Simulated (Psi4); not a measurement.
# Nuclear repulsion and electron count by hand

System: H₃Si, charge +1, singlet, at a GFN2-xTB geometry (a state made from the parent by changing its charge). Level: Psi4 with HF/aug-cc-pVDZ. Sums are taken with unrounded values, so a last digit can differ.

Coordinates (Å):

```
atom         x         y         z
----  --------  --------  --------
Si1    0.00000   0.00000   0.00000
H2    -0.00225   1.46488  -0.01036
H3     1.26905  -0.73079  -0.03772
H4    -1.26680  -0.73408   0.04808
```

Problem. Work out the nuclear repulsion energy and the numbers of alpha and beta electrons.

Solution. In atomic units each pair adds Z_i Z_j / r_ij, with r in bohr (1 bohr = 0.529177 Å).
| pair | r (Å) | r (bohr) | Z_i Z_j | term (Eh) |
|---|---|---|---|---|
| Si1-H2 | 1.4649 | 2.7683 | 14 | 5.0573 |
| Si1-H3 | 1.4649 | 2.7683 | 14 | 5.0573 |
| Si1-H4 | 1.4649 | 2.7683 | 14 | 5.0573 |
| H2-H3 | 2.5373 | 4.7948 | 1 | 0.2086 |
| H2-H4 | 2.5373 | 4.7948 | 1 | 0.2086 |
| H3-H4 | 2.5373 | 4.7948 | 1 | 0.2086 |
The sum is 15.7975 Eh; Psi4 gives 15.7975 Eh. The atomic numbers add up to 17, so at charge +1 there are 16 electrons; multiplicity 1 means 0 unpaired, so 8 alpha and 8 beta.
